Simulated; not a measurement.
Co I, 27 electrons, occupied as [Ne] 3s2 3p5 3d7 4s2 4d1 (not the ground configuration). Calculated with a radial shooting solver on a logarithmic mesh with Libxc functionals: non-relativistic Kohn-Sham, r2SCAN, spin-polarised, spherical densities, point nucleus; open shells are filled with parallel spins first; meta-GGA in the generalised Kohn-Sham scheme.

Unscreened Slater integrals over Kohn-Sham orbitals (cm^-1). They are taken over the spin-up orbitals.

| integral | value |
|---|---|
| F0(4d,4d) | 21003 |
| F2(4d,4d) | 10449 |
| F4(4d,4d) | 6680.3 |
| F0(4d,4s) | 27997 |
| G2(4d,4s) | 2212.7 |
| F0(4d,3d) | 28570 |
| F2(4d,3d) | 1296.9 |
| F4(4d,3d) | 367.27 |
| G0(4d,3d) | 352.18 |
| G2(4d,3d) | 325.67 |
| G4(4d,3d) | 229.17 |
| F0(4d,3p) | 28617 |
| F2(4d,3p) | 1020.8 |
| G1(4d,3p) | 342.41 |
| G3(4d,3p) | 241.97 |
| F0(4s,4s) | 79672 |
| F0(4s,3d) | 101200 |
| G2(4s,3d) | 10463 |
| F0(4s,3p) | 102740 |
| G1(4s,3p) | 6170.8 |
| F0(3d,3d) | 216910 |
| F2(3d,3d) | 101310 |
| F4(3d,3d) | 63234 |
| F0(3d,3p) | 230000 |
| F2(3d,3p) | 109560 |
| G1(3d,3p) | 135130 |
| G3(3d,3p) | 82434 |
| F0(3p,3p) | 246400 |
| F2(3p,3p) | 123730 |

Derived for the open shells (J is the average intra-shell exchange parameter used in DFT+U). 3p: J = F2/5 = 24750 cm^-1. 3d: Racah B = F2/49 - 5 F4/441 = 1351 cm^-1, C = 35 F4/441 = 5019 cm^-1, C/B = 3.72, F4/F2 = 0.624, J = (F2 + F4)/14 = 11750 cm^-1. 4d: Racah B = F2/49 - 5 F4/441 = 137.5 cm^-1, C = 35 F4/441 = 530.2 cm^-1, C/B = 3.86, F4/F2 = 0.639, J = (F2 + F4)/14 = 1224 cm^-1.

Run time: the run behind this took 0.16 s of wall time on one thread (processor not recorded).
